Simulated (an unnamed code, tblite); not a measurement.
Cost and result up the ladder for GaMe2Cl (C2H6ClGa) (10 atoms). Total charge 0; singlet. Geometry: PBE-D4/def2-SVP.

```xyz
10

Ga    0.239    0.112   -0.468
C     0.982   -1.449    0.476
H     0.234   -2.269    0.485
H     1.211   -1.193    1.531
H     1.901   -1.808   -0.023
C    -1.237    1.326    0.012
H    -0.918    1.978    0.852
H    -2.124    0.753    0.350
H    -1.514    1.965   -0.847
Cl    1.226    0.585   -2.369
```

The unnamed code on 4 threads of Arm Neoverse V2 on a shared host; xTB runs through tblite. Times are rough, summed over both states, and most runs start from the orbitals of an earlier one. PBE0-D4/def2-TZVP serves as the yardstick here, not as an exact answer. The other state is a doublet.

The xTB rows come from tblite.

Raw xTB energies of ions are shifted by several eV.

| level | functions | wall time | vertical IE (eV) | difference from PBE0-D4/def2-TZVP (eV) |
| --- | --- | --- | --- | --- |
| GFN2-xTB | 32 | - | 13.66 | 3.87 |
| GFN1-xTB | 38 | - | 13.99 | 4.20 |
| PBE-D4/def2-TZVP (with forces) | 183 | 4.5 s | 9.44 | -0.35 |
| PBE0-D4/def2-TZVP | 183 | 7.1 s | 9.79 | 0.00 |
| r2SCAN-D4/def2-TZVP | 183 | 11 s | 9.59 | -0.20 |
